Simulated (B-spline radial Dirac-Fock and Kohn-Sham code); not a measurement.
## The L3-M23M23 Auger spectrum of Ac

System: neutral actinium, [Rn] 5f2 6d1 (not the ground configuration).

These are calculated numbers from a radial finite-basis atomic code; the model is Dirac-Fock energy differences between relaxed states, corrected for Breit and QED terms. The two-hole levels come from diagonalising the Coulomb interaction among the jj configurations; intensities are independent-particle Coulomb rates. Kinetic energies are from the vacuum level. The model has no electron correlation. Open outer shells are spectators and are not coupled to the holes.

| kinetic energy (eV) | J | leading jj holes (weight) | leading LS term (weight) |
| --- | --- | --- | --- |
| 6453.8 | 0 | M2M2 (1.00) | ³P0 (0.65) |
| 7205.0 | 2 | M2M3 (1.00) | ¹D2 (0.68) |
| 7217.0 | 1 | M2M3 (1.00) | ³P1 (1.00) |
| 7932.8 | 0 | M3M3 (1.00) | ¹S0 (0.65) |
| 7956.4 | 2 | M3M3 (1.00) | ³P2 (0.68) |

The intensity is shared as follows: 7956.4 eV 40.6 %, 7205.0 eV 32.5 %, 7217.0 eV 14.3 %, 7932.8 eV 12.6 %, 6453.8 eV 0.0 %.

The strongest line, by its leading LS label ³P2, lies at 7956.4 eV. The mean weight of the leading component is 1.00 in jj and 0.73 in LS coupling, so jj labels describe these levels better.
